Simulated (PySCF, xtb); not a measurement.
C₂H₇O₂, SMILES OCC[OH2+], charge +1.

GFN2-xTB in xtb at its own geometry gives an orbital gap of 9.31 eV.

The structure is a stationary point at B3LYP-D3(BJ)/def2-SVP. The isomer is the one that the SMILES or the coordinates give; other isomers of the formula were not compared. Other conformers were not sampled.

**Question.** What does PBE/def2-TZVP in PySCF give? (Estimate from the structure and the level; the computed values follow.)

**Answer.** gap 6.53 eV (levels -12.70 and -6.16 eV).
